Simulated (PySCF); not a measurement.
Geometry (Å), X unknown:
| atom | x | y | z |
| --- | --- | --- | --- |
| C1 | -1.28 | 0.27 | 0.24 |
| N2 | -0.15 | -0.58 | -0.01 |
| X3 | 1.87 | -0.02 | -0.19 |
| H4 | -2.03 | 0.25 | -0.58 |
| H5 | -0.96 | 1.32 | 0.34 |
| H6 | -1.83 | 0.02 | 1.17 |
| H7 | -0.40 | -1.55 | -0.11 |
| H8 | 2.84 | -1.40 | -0.49 |
| H9 | 1.99 | 1.67 | 0.03 |

Total charge 0, multiplicity 1, PBE0-D3(BJ)/def2-SVP geometry.

GIAO shieldings of the other atoms, PBE0, dyall-v2z on X and pcJ-1 elsewhere, two-component X2C with screened spin–orbit coupling, gas phase (PySCF).

| atoms | spin-free (ppm) | with spin–orbit (ppm) |
| --- | --- | --- |
| N2 | 133.0 | 95.7 |
| C1 | 141.6 | 139.9 |
| H4/H5/H6 | 27.92 | 27.10 |
| H7 | 27.59 | 25.79 |
| H8/H9 | 25.09 | 11.50 |

The difference holds spin–orbit coupling.

Q: What is X, and roughly what is its own shielding with spin–orbit coupling?

A: X is thallium (Tl); σ = 10928 ppm at X3. The compound is SMILES [TlH2][NH]C, CH6NTl.

Timing: of two timed runs behind this (PBE0/pcJ-1 Tl:dyall-v2z NMR shielding; inputs of 9 atoms), the shorter took 76 s of wall time and the longer 4.1 min, on one thread of Intel Xeon Platinum 8488C. The hosts were shared with other jobs, which can slow a run.
